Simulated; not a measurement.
Reactions of `C[SiH2][SiH2]O`.

Gas-phase electronic energies from the program, PBE0-D4/def2-TZVP geometries. CCSD(T)/CBS adds triple-zeta CCSD(T) − MP2 to the extrapolated MP2 energy (def2 sets, frozen cores). This one scheme is used for every species. Functionals use def2-TZVPP. Each species was taken in one conformer, which may not be the lowest.

```json
{"reaction": "`C[SiH2][SiH2]O` + H₂O → `O[SiH2][SiH2]O` + CH₄", "r2SCAN-D4 (kJ/mol)": "-90"}
{"reaction": "`C[SiH2][SiH2]O` + HCl → `C[SiH2][SiH2]Cl` + H₂O", "r2SCAN-D4 (kJ/mol)": "-17"}
{"reaction": "`C[SiH2][SiH2]O` + `C[SiH](O)O` → `C[SiH](O)O[SiH2]O` + `C[SiH3]`", "r2SCAN-D4 (kJ/mol)": "-138"}
{"reaction": "`C[SiH2][SiH2]O` + H₂S → `O[SiH2][SiH2]S` + CH₄", "r2SCAN-D4 (kJ/mol)": "-73"}
{"reaction": "`C[SiH2][SiH2]O` → `O[SiH3]` + `C[SiH]`", "r2SCAN-D4 (kJ/mol)": "248"}
{"reaction": "`C[SiH2][SiH2]O` + `NCF` → `C[SiH2]NCF` + `O[SiH3]`", "r2SCAN-D4 (kJ/mol)": "-46"}
{"reaction": "`C[SiH2][SiH2]O` + `CC(=N)O` → `CC(=N)O[SiH2]O` + `C[SiH3]`", "r2SCAN-D4 (kJ/mol)": "-120"}
{"reaction": "`C[SiH2][SiH2]O` + `BN[SiH](C)C` → `BN([SiH2]C)[SiH](C)C` + `O[SiH3]`", "r2SCAN-D4 (kJ/mol)": "-49"}
{"reaction": "`C[SiH2][SiH2]O` + `C#CB(Cl)Cl` → `C#C[SiH2][SiH2]C` + `OB(Cl)Cl`", "r2SCAN-D4 (kJ/mol)": "-47"}
{"reaction": "`C[SiH2][SiH2]O` + H₂ → `O[SiH2][SiH3]` + CH₄", "r2SCAN-D4 (kJ/mol)": "-28"}
```

(1) Give the CCSD(T)/CBS values in the same order. (Best estimate.)

Largest T1 diagnostic: 0.013, for `C#CB(Cl)Cl`.

Answers

(1) The calculation gave: -86, -20, -143, -69, 225, -54, -126, -60, -48, -29 kJ/mol.

Wall times of runs on species here (2 to 21 atoms): PBE0-D4/def2-TZVPP single point (24 runs), 0.05 to 9 s each on 2 to 4 threads, plus one NVIDIA H100 GPU for 3 of the runs; PBE0-D4/def2-TZVP vibrational analysis (19 runs), 0.15 s to 7.8 min each on 2 to 4 threads. They ran on various AMD EPYC, Arm Neoverse and Intel Xeon processors (where recorded). Some hosts and some GPUs were shared, so the times are rough. The program was a development build.
